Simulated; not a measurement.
The cluster B2C3. Total charge 0; quintet. Geometry r2SCAN-D4/def2-SVP; atoms count from 1.

| atom | x (Å) | y (Å) | z (Å) |
| --- | --- | --- | --- |
| B1 | 0.8131 | 0.7467 | -0.5430 |
| B2 | -0.6245 | 1.0421 | 0.1939 |
| C3 | -0.9814 | -0.2266 | 1.0015 |
| C4 | 0.8758 | -0.7752 | -0.8060 |
| C5 | -0.0830 | -0.7870 | 0.1536 |

At PBE0-D4/def2-TZVP a broken-symmetry singlet of charge 0 lies 1.95 eV below the quintet, each at its own geometry. The structure comes from a short search, and lower isomers may exist.

Q: Estimate the Mulliken populations from the PBE0/def2-TZVP orbitals of the program.

A: 
```tsv
atom	charge (e)	spin (α − β)
B1	0.01	0.83
B2	0.01	0.83
C3	-0.01	1.25
C4	-0.01	1.25
C5	0.00	-0.17
```
Mulliken values depend strongly on the basis.

Q: Where does the spin sit?

A: Summed by element: B 1.67, C 2.33, of 4 unpaired in all. Largest on single atoms: C3 1.25, C4 1.25, B2 0.83.

Q: And the Mayer bond orders between heavy atoms (over 0.3)?

A: B1–B2 1.25 (1.64 Å); B1–C4 1.10 (1.55 Å); B1–C5 0.40 (1.91 Å); B2–C3 1.10 (1.55 Å); B2–C5 0.40 (1.91 Å); C3–C5 1.45 (1.36 Å); C4–C5 1.45 (1.36 Å).
